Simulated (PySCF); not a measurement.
C₅H₆O₂, SMILES O=C1COCC=C1. Atoms are numbered in the order given.

```xyz
13

O      2.1341    -0.9071    -0.2221
C      1.0361    -0.3992    -0.1180
C      0.8143     1.0626    -0.1171
C     -0.4361     1.5543    -0.0780
C     -1.6289     0.6571     0.0833
O     -1.3004    -0.6078     0.5980
C     -0.2374    -1.2432    -0.0748
H      1.6987     1.6977    -0.2118
H     -0.6227     2.6296    -0.1736
H     -2.1511     0.5721    -0.8986
H     -2.3517     1.1083     0.7822
H     -0.0224    -2.1860     0.4467
H     -0.5085    -1.4921    -1.1253
```
Charge 0, spin multiplicity 1.

The structure is a stationary point at B3LYP-D3(BJ)/def2-SVP. The values are those of a single conformer.

All values below come from PySCF with r2SCAN/def2-TZVP.

ESP charges are fitted to the potential on shells at 1.4 to 2.0 van der Waals radii. Atomic charges (e):

```
atom  meta-Löwdin  ESP fit    IAO
----  -----------  -------  -----
O1          -0.42    -0.53    [?]
C2           0.35     0.68    [?]
C3          -0.18    -0.38    [?]
C4          -0.08    -0.03  -0.12
C5           0.00    -0.08  -0.06
O6          -0.38    -0.24    [?]
C7          -0.05    -0.21  -0.11
H8           0.14     0.18   0.17
H9           0.13     0.12    [?]
H10          0.11     0.10   0.13
H11          0.14     0.13   0.17
H12          0.14     0.14   0.18
H13          0.11     0.11   0.14
```

Fill in the missing entries. (The exact figures need the calculation; the answer reports its results.)


- O1, IAO: -0.42
- C2, IAO: 0.36
- C3, IAO: -0.21
- O6, IAO: -0.39
- H9, IAO: 0.16

Computed Mayer and Wiberg (Löwdin basis) orders of the bonds:
```json
[
 {"bond": "O1–C2", "Mayer": "2.01", "Wiberg": "2.62"},
 {"bond": "C2–C3", "Mayer": "1.06", "Wiberg": "1.23"},
 {"bond": "C3–C4", "Mayer": "1.76", "Wiberg": "1.94"},
 {"bond": "C4–C5", "Mayer": "0.98", "Wiberg": "1.24"},
 {"bond": "C5–O6", "Mayer": "1.01", "Wiberg": "1.50"},
 {"bond": "C2–C7", "Mayer": "0.94", "Wiberg": "1.15"},
 {"bond": "O6–C7", "Mayer": "0.96", "Wiberg": "1.48"},
 {"bond": "C3–H8", "Mayer": "0.96", "Wiberg": "0.82"},
 {"bond": "C4–H9", "Mayer": "0.94", "Wiberg": "0.83"},
 {"bond": "C5–H10", "Mayer": "0.94", "Wiberg": "0.84"},
 {"bond": "C5–H11", "Mayer": "0.95", "Wiberg": "0.86"},
 {"bond": "C7–H12", "Mayer": "0.95", "Wiberg": "0.86"},
 {"bond": "C7–H13", "Mayer": "0.94", "Wiberg": "0.85"}
]
```
